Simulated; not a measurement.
`[AlH2][SiH2][GeH3]` + CH₃NH₂ → `CN[SiH2][AlH2]` + GeH₄  (cleavage of the Si–Ge bond)

Isolated molecules relaxed with PBE0-D4/def2-TZVP; ΔE leaves out vibrations. CBS: MP2 limit from def2 TZ/QZ plus the TZ coupled-cluster correction, frozen cores. DFT in def2-TZVPP. For Ge outer-core shells are correlated without core-valence functions, which leaves a few kJ/mol of doubt a bond. Scalar relativity is left out up to krypton. One conformer a species, not always the lowest.

`[AlH2][SiH2][GeH3]`:

Z-matrix (Å, degrees):
```
Si
Ge 1 2.388
Al 1 2.445 2 109.6
H 1 1.492 2 107.0 3 -122.4
H 1 1.492 2 107.0 3 122.4
H 2 1.540 1 110.4 3 59.7
H 2 1.538 1 111.7 3 -179.8
H 2 1.540 1 110.4 3 -59.2
H 3 1.588 1 120.3 2 88.7
H 3 1.588 1 120.2 2 -88.4
```

CH₃NH₂:

Z-matrix (Å, degrees):
```
C
N 1 1.453
H 1 1.092 2 109.4
H 1 1.100 2 115.4 3 -121.6
H 1 1.092 2 109.4 3 116.8
H 2 1.012 1 110.6 3 62.6
H 2 1.012 1 110.6 3 -179.3
```

`CN[SiH2][AlH2]`:

```xyz
12

C     0.685   -0.936    1.418
N    -0.414   -1.125    0.496
Si   -1.117    0.219   -0.340
Al    0.411    1.602   -1.715
H     0.813   -1.815    2.054
H     0.463   -0.095    2.083
H     1.650   -0.726    0.932
H    -0.354   -1.991   -0.017
H    -1.782    1.095    0.674
H    -2.190   -0.347   -1.213
H    -0.097    2.935   -2.427
H     1.933    1.185   -1.946
```

GeH₄:

Cartesian coordinates in Å:
```
Ge 0.000 0.000 0.000
H -0.116 1.341 -0.736
H -1.364 -0.701 0.003
H 0.450 0.248 1.445
H 1.030 -0.887 -0.712
```

```tsv
level	ΔE (eV)
PBE-D4	0.08
PBE0-D4	0.06
r2SCAN	0.01
MP2/def2-TZVPP	-0.06
SCS-MP2/def2-TZVPP	-0.10
CCSD(T)/def2-TZVPP	-0.03
HF/def2-QZVPP	-0.18
SCS-MP2/def2-QZVPP	-0.10
```

**Question.** What does CCSD(T)/CBS give? (Estimate.)

**Answer.** The program gave: -0.02 eV. The listed levels differ from it by 0.10, 0.08, 0.03, -0.04, -0.08, -0.01, -0.16, -0.08 eV.

Largest T1 diagnostic among the species: 0.012.

In def2-TZVPP, CCSD(T) changes the Hartree–Fock value by +0.13 eV (the triples alone add +0.01 eV) and MP2 changes it by +0.10 eV.

CCSD(T)/CBS has its own doubt, a few kJ/mol and more with outer-core shells, so smaller differences from it don't rank the levels.

Wall-clock times of runs on species here (5 to 12 atoms): PBE-D4/def2-TZVPP single point (4 runs), 0.8 to 3.3 s each on 2 to 4 threads; PBE0-D4/def2-TZVPP single point (4 runs), 0.7 to 4.1 s each on 2 to 4 threads; MP2/def2-QZVPP single point (3 runs), 4.9 to 26 s each on 2 to 4 threads; PBE0-D4/def2-TZVP vibrational analysis (3 runs), 17 s to 2.7 min each on 2 threads; CCSD(T)/def2-QZVPP single point, 33 s on 2 threads; CCSD(T)/def2-TZVPP single point (4 runs), 2.8 s to 1.8 min each on 2 to 4 threads. They ran on Arm Neoverse V1 or Arm Neoverse V2 (where recorded). Some hosts were shared with other jobs. The program was a development build.
